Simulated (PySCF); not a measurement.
## At: excitation energy

At [Xe] 4f14 5d10 6s2 6p5 (2P) → At [Xe] 4f14 5d10 6s1 6p6 (2S), as a difference of total energies. Computed with PySCF 2.14 in aug-cc-pwCVTZ-DK3 with one added diffuse shell each of s, d, f type (12s10p9d6f1g, 138 functions), with the spin-free X2C one-electron Hamiltonian (Gaussian nucleus). The calculations carry no spin-orbit coupling.

```
method  excitation energy (eV)
   UHF                  14.707
   M06                  12.549
  BP86                  12.658
```

The upper state lies above the first ionisation limit, where it may autoionise and the basis confines it.
